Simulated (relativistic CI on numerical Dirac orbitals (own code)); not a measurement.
Line list: Electric-dipole lines, Fl⁴²⁺

Calculated at this level of theory: Dirac-Coulomb-Breit CI, separate exchange-only KLI orbitals for each configuration, a model potential for QED, unscaled Slater integrals (own radial code, finite nucleus).

Configurations in the expansion (outside the closed core [Kr] 4d10 4f14): 5s²5p⁶5d⁴, 5s²5p⁶5d³5f, 5s²5p⁵5d⁵, 5s²5p⁶5d³5g, 5s²5p⁶5d³6s, 5s5p⁶5d⁵, 5s²5p⁶5d²5f6s, 5s²5p⁶5d³6p, 5s5p⁶5d⁴5f, 5s²5p⁶5d²6s6p, 5s²5p⁶5d²6s², 5s²5p⁶5d5f6s², 5s²5p⁶5d5g6s², 5s²5p⁶5d6s²6p, 5p⁶5d⁶, 5p⁵5d⁷. Double excitations out of closed p, d and f shells are left out; levels of such configurations are missing from the list, as are those of other unlisted configurations, and high levels can miss mixing partners.

| λ vac (nm) | Lower | Upper | A (s⁻¹) | gf | Branching (%) |
| --- | --- | --- | --- | --- | --- |
| 4.2221 | 5s²5p⁶5d⁴ ⁵D1 [2] | 5s²5p⁶5d³5f ³D°2 [193] | 8.04e+11 | 1.07e+00 | 12.5 |
| 4.2690 | 5s²5p⁶5d⁴ ⁵D2 [4] | 5s²5p⁶5d³5f ¹D°2 [200] | 1.22e+12 | 1.67e+00 | 29.6 |
| 4.2798 | 5s²5p⁶5d⁴ ³P0 [1] | 5s²5p⁶5d³5f ³D°1 [80] | 8.48e+12 | 6.99e+00 | 99.7 |
| 4.2811 | 5s²5p⁶5d⁴ ⁵D2 [4] | 5s²5p⁶5d³5f ³G°3 [199] | 2.56e+12 | 4.92e+00 | 53.9 |
| 4.2850 | 5s²5p⁶5d⁴ ⁵D1 [2] | 5s²5p⁶5d³5f ³D°2 [183] | 1.10e+12 | 1.52e+00 | 37.1 |
| 4.2877 | 5s²5p⁶5d⁴ ³F4 [3] | 5s²5p⁶5d³5f ³I°5 [194] | 8.00e+12 | 2.43e+01 | 97.7 |
| 4.2947 | 5s²5p⁶5d⁴ ⁵D1 [2] | 5s²5p⁶5d³5f ⁵D°0 [180] | 6.50e+12 | 1.80e+00 | 96.7 |
| 4.3024 | 5s²5p⁶5d⁴ ⁵D1 [2] | 5s²5p⁶5d³5f ³P°1 [178] | 4.06e+12 | 3.38e+00 | 85.8 |
| 4.3066 | 5s²5p⁶5d⁴ ⁵D2 [4] | 5s²5p⁶5d³5f ³D°2 [193] | 3.64e+12 | 5.06e+00 | 56.7 |
| 4.3072 | 5s²5p⁶5d⁴ ³F3 [5] | 5s²5p⁶5d³5f ³G°3 [197] | 2.25e+12 | 4.38e+00 | 51.3 |
| 4.3159 | 5s²5p⁶5d⁴ ⁵D1 [2] | 5s²5p⁶5d³5f ³D°2 [175] | 2.54e+12 | 3.54e+00 | 51.1 |
| 4.3222 | 5s²5p⁶5d⁴ ³F3 [5] | 5s²5p⁶5d³5f ³D°2 [193] | 1.37e+12 | 1.92e+00 | 21.4 |
| 4.3312 | 5s²5p⁶5d⁴ ⁵D2 [4] | 5s²5p⁶5d³5f ³D°1 [189] | 5.40e+12 | 4.56e+00 | 84.5 |
| 4.3335 | 5s²5p⁶5d⁴ ⁵D2 [4] | 5s²5p⁵5d⁵ ³D°3 [188] | 6.12e+11 | 1.21e+00 | 35.6 |
| 4.3357 | 5s²5p⁶5d⁴ ⁵D1 [2] | 5s²5p⁶5d³5f ³P°1 [172] | 2.77e+12 | 2.35e+00 | 62.2 |
| 4.3358 | 5s²5p⁶5d⁴ ³F4 [3] | 5s²5p⁶5d³5f ¹G°4 [186] | 5.54e+12 | 1.40e+01 | 89.8 |
| 4.3389 | 5s²5p⁶5d⁴ ³F3 [5] | 5s²5p⁶5d³5f ³G°4 [191] | 1.88e+12 | 4.77e+00 | 46.3 |
| 4.3551 | 5s²5p⁶5d⁴ ³F3 [5] | 5s²5p⁶5d³5f ³G°3 [187] | 6.68e+11 | 1.33e+00 | 35.5 |
| 4.4043 | 5s²5p⁶5d⁴ ³F4 [3] | 5s²5p⁶5d³5f ⁵D°3 [174] | 6.30e+11 | 1.28e+00 | 19.2 |
| 4.4050 | 5s²5p⁶5d⁴ ³F4 [3] | 5s²5p⁵5d⁵ ³G°4 [173] | 1.01e+12 | 2.64e+00 | 50.2 |
| 4.4207 | 5s²5p⁶5d⁴ ³F3 [5] | 5s²5p⁶5d³5f ³D°2 [175] | 1.82e+12 | 2.66e+00 | 36.6 |
| 4.4216 | 5s²5p⁶5d⁴ ⁵D2 [4] | 5s²5p⁶5d³5f ⁵D°3 [174] | 1.33e+12 | 2.73e+00 | 40.5 |
| 4.6063 | 5s²5p⁶5d⁴ ⁵D1 [2] | 5s²5p⁶5d³5f ³P°2 [120] | 7.40e+11 | 1.18e+00 | 59.4 |
| 4.6283 | 5s²5p⁶5d⁴ ³F4 [3] | 5s²5p⁶5d³5f ³D°3 [131] | 7.38e+11 | 1.66e+00 | 73.4 |
| 4.6990 | 5s²5p⁶5d⁴ ³F4 [3] | 5s²5p⁶5d³5f ³D°3 [119] | 7.53e+11 | 1.75e+00 | 67.4 |
| 5.0656 | 5s²5p⁶5d⁴ ³H5 [10] | 5s²5p⁶5d³5f ³G°4 [191] | 7.13e+11 | 2.47e+00 | 17.6 |
| 5.0695 | 5s²5p⁶5d⁴ ³H5 [10] | 5s²5p⁵5d⁵ ³G°5 [190] | 9.20e+11 | 3.90e+00 | 28.8 |
| 5.0982 | 5s²5p⁶5d⁴ ¹I6 [11] | 5s²5p⁵5d⁵ ³G°5 [190] | 1.52e+12 | 6.53e+00 | 47.7 |
| 5.1233 | 5s²5p⁶5d⁴ ⁵D2 [6] | 5s²5p⁶5d³5f ⁵D°3 [174] | 5.78e+11 | 1.59e+00 | 17.6 |
| 5.1493 | 5s²5p⁶5d⁴ ³H5 [10] | 5s²5p⁶5d³5f ³H°6 [179] | 3.62e+11 | 1.87e+00 | 32.5 |
| 5.1788 | 5s²5p⁶5d⁴ ¹I6 [11] | 5s²5p⁶5d³5f ³H°6 [179] | 7.49e+11 | 3.92e+00 | 67.2 |
| 5.1809 | 5s²5p⁶5d⁴ ³H4 [8] | 5s²5p⁶5d³5f ³I°5 [167] | 4.53e+11 | 2.00e+00 | 45.0 |
| 5.1945 | 5s²5p⁶5d⁴ ¹I6 [11] | 5s²5p⁶5d³5f ³H°5 [177] | 4.20e+11 | 1.87e+00 | 39.9 |
| 5.2146 | 5s²5p⁶5d⁴ ³F4 [3] | 5s²5p⁶5d³5f ³G°4 [78] | 2.84e+11 | 1.04e+00 | 36.9 |
| 5.2185 | 5s²5p⁶5d⁴ ³H4 [8] | 5s²5p⁵5d⁵ ³G°3 [164] | 5.61e+11 | 1.60e+00 | 49.6 |
| 5.2336 | 5s²5p⁶5d⁴ ⁵D2 [4] | 5s²5p⁶5d³5f ³F°3 [79] | 3.93e+11 | 1.13e+00 | 38.6 |
| 5.2339 | 5s²5p⁶5d⁴ ³F4 [17] | 5s²5p⁶5d³5f ³G°4 [196] | 1.06e+12 | 3.91e+00 | 67.9 |
| 5.2363 | 5s²5p⁶5d⁴ ¹I6 [11] | 5s²5p⁶5d³5f ³K°7 [171] | 7.51e+11 | 4.63e+00 | 99.8 |
| 5.2567 | 5s²5p⁶5d⁴ ³F3 [5] | 5s²5p⁶5d³5f ³F°3 [79] | 4.92e+11 | 1.43e+00 | 48.4 |
| 5.2620 | 5s²5p⁶5d⁴ ³F3 [5] | 5s²5p⁶5d³5f ³G°4 [78] | 4.81e+11 | 1.80e+00 | 62.5 |
| 5.2669 | 5s²5p⁶5d⁴ ³H5 [10] | 5s²5p⁶5d³5f ³I°6 [163] | 3.37e+11 | 1.82e+00 | 50.1 |
| 5.2903 | 5s²5p⁶5d⁴ ³F3 [5] | 5s²5p⁵5d⁵ ³D°2 [77] | 6.88e+11 | 1.44e+00 | 51.0 |
| 5.2963 | 5s²5p⁶5d⁴ ³F4 [3] | 5s²5p⁵5d⁵ ¹F°3 [74] | 7.06e+11 | 2.08e+00 | 85.3 |
| 5.3168 | 5s²5p⁶5d⁴ ³F4 [3] | 5s²5p⁶5d³5f ³H°5 [73] | 5.62e+11 | 2.62e+00 | 99.0 |
| 5.3641 | 5s²5p⁶5d⁴ ³F4 [3] | 5s²5p⁵5d⁵ ³H°4 [68] | 4.78e+11 | 1.86e+00 | 73.9 |

Terms are leading LS components. Brackets give the number of a level in order of energy, since labels repeat. The list gives strong lines, with weight on those to low levels, without lines whose two gauges differ by over a factor of 2.5, among the lowest 200 of 2053 levels, so that lines to higher ones, which can be the strongest, are missing. Levels whose partners in the same complex of configurations lie outside the list can be far off, and so can their lines. Rates are taken at the computed energies, electric ones in the length gauge.

At this charge energies of transitions that change n are usually good to better than 1 %, and those within a shell (Δn = 0) to a few per cent.

LS names give the leading component of a level, which can be under half, so a name can repeat, a term be missing and a line seem to break the LS rules.

The run behind this needed 2 s of wall time on one thread of Intel Xeon Platinum 8488C (Sapphire Rapids). The host was shared, so the time is rough.
